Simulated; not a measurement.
Consider the hydrogenolysis of a B–C bond: `CB(C)CO` + H₂ → `CBC` + CH₃OH.

Isolated molecules relaxed with PBE0-D4/def2-TZVP; ΔE leaves out vibrations. CCSD(T)/CBS adds triple-zeta CCSD(T) − MP2 to the extrapolated MP2 energy (def2 sets, frozen cores). This one scheme is used for every species. DFT in def2-TZVPP. B3LYP here is the variant with VWN-RPA as its local correlation; programs differ in this. One conformer a species, not always the lowest.

`CB(C)CO`:

```xyz
14

C    -0.931   -0.838    0.875
B     0.060    0.131    0.142
C     0.904    1.186    0.932
C     0.239    0.042   -1.412
O    -0.574   -0.855   -2.149
H    -0.576   -1.873    0.771
H    -1.050   -0.646    1.943
H    -1.920   -0.821    0.404
H     1.621    1.752    0.333
H     1.438    0.714    1.764
H     0.219    1.902    1.406
H     1.310   -0.159   -1.605
H     0.081    1.046   -1.832
H    -0.821   -1.581   -1.572
```

H₂:

Cartesian coordinates in Å:
```
H -0.304 -0.063 0.207
H 0.304 0.063 -0.207
```

`CBC`:

Cartesian coordinates in Å:
```
C -0.875 0.628 -0.866
B 0.424 0.379 -0.043
C 0.627 -0.851 0.890
H -0.631 0.331 -1.898
H -1.157 1.682 -0.933
H -1.737 0.031 -0.561
H 1.318 1.182 -0.132
H 1.650 -1.237 0.894
H -0.079 -1.670 0.737
H 0.460 -0.474 1.912
```

CH₃OH:

```xyz
6

C     0.004   -0.153    0.321
O     0.293    0.821   -0.655
H     0.476    0.174    1.248
H     0.411   -1.139    0.062
H    -1.073   -0.255    0.505
H    -0.112    0.552   -1.482
```

```tsv
level	ΔE (kcal/mol)
PBE	-3.4
B3LYP	-6.4
HF/def2-TZVPP	-11.0
MP2/def2-QZVPP	-2.7
```

**Question.** What does CCSD(T)/CBS give? (Best estimate.)

**Answer.** The calculation gave: -3.4 kcal/mol. The listed levels differ from it by 0.0, -3.0, -7.6, 0.7 kcal/mol.

Largest T1 diagnostic among the species: 0.010.

The D4 term adds +2.7 kcal/mol with B3LYP and +1.5 kcal/mol with PBE0; it sums over pairs of atoms, weighted by their polarisabilities, and B3LYP, whose exchange is more repulsive, gets the larger term. In def2-TZVPP, CCSD(T) changes the Hartree–Fock value by +7.3 kcal/mol (the triples alone add +1.3 kcal/mol) and MP2 changes it by +8.1 kcal/mol. From PBE to PBE0 (25 % exact exchange), in def2-TZVPP and without D4, ΔE moves by −1.1 kcal/mol.

CCSD(T)/CBS has its own doubt, a few kJ/mol and more with outer-core shells, so smaller differences from it don't rank the levels.

Wall-clock times of runs on species here (2 to 14 atoms): PBE0-D4/def2-TZVPP single point (4 runs), 0.05 to 4.8 s each on 2 to 4 threads; PBE0-D4/def2-TZVP relaxation (4 runs), 0.15 s to 1.7 min each on 2 to 4 threads; CCSD(T)/def2-TZVPP single point (4 runs), 0.1 s to 6.5 min each on 2 to 4 threads; PBE0-D4/def2-TZVP vibrational analysis (3 runs), 0.15 to 88 s each on 2 threads; MP2/def2-QZVPP single point (2 runs), 23 to 49 s each on 2 to 4 threads; CCSD(T)/def2-QZVPP single point (2 runs), 0.15 to 87 s each on 2 threads. The processor was Arm Neoverse N1 (where recorded). Some hosts were shared, so the times are rough. The program was a development build.
